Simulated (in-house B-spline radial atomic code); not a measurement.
Configurations of the radium ion Ra⁶⁺, with energies counted from [Xe] 4f14 5d10 6s2 6p2. Computed with an all-electron radial atomic-structure program (B-spline basis): Dirac-Hartree-Fock, average of configuration, Fermi nucleus of rms radius 5.7211 fm. Energies include first-order Breit, QED and recoil terms.

Occupations are held fixed; configurations that lie above the ionisation limit could autoionise.

| configuration | E - E(ref) (eV) | highest orbital | its <r> (bohr) |
| --- | --- | --- | --- |
| [Xe] 4f14 5d10 6s2 6p1 10s1 | 63.928 | 10s1/2 | 9.832 |
| [Xe] 4f14 5d10 6s2 6p1 9f1 | 66.821 | 9f7/2 | 11.4 |
| [Xe] 4f14 5d10 6s1 6p2 8f1 | 84.007 | 8f7/2 | 8.336 |
| [Xe] 4f14 5d10 6s1 6p2 9f1 | 87.902 | 9f7/2 | 11.37 |
| [Xe] 4f13 5d10 6s2 6p2 9s1 | 338.47 | 9s1/2 | 7.062 |
| [Xe] 4f13 5d10 6s2 6p2 10s1 | 344.12 | 10s1/2 | 9.739 |
| [Kr] 4d9 4f14 5s2 5p6 5d10 6s2 6p2 8s1 | 667.67 | 8s1/2 | 4.811 |

Order these further configurations by energy, lowest first.
A. [Xe] 4f14 5d10 6s1 6p2 7f1
B. [Xe] 4f14 5d9 6s2 6p2 7g1
C. [Xe] 4f13 5d10 6s2 6p2 9d1
D. [Xe] 4f13 5d10 6s2 6p2 6d1
E. [Xe] 4f14 5d10 6s2 6p1 8s1

E (48.803 eV), A (77.762 eV), B (129.1 eV), D (303.72 eV), C (343.62 eV).

How far above the reference does [Xe] 4f14 5d10 6s2 6p1 6g1 lie?

59.505 eV; its least bound orbital is 6g7/2 with <r> = 5.983 bohr.

How far above the reference does [Xe] 4f14 5d9 6s2 6p3 lie?

62.456 eV; its least bound orbital is 6p3/2 with <r> = 1.863 bohr.

How far above the reference does [Kr] 4d9 4f14 5s2 5p6 5d10 6s2 6p2 7f1 lie?

675.59 eV; its least bound orbital is 7f7/2 with <r> = 5.632 bohr.

Cost: 16 timed runs behind this took 1.6 to 2.6 s of wall time each (median 1.9 s), on one thread (processor not recorded).
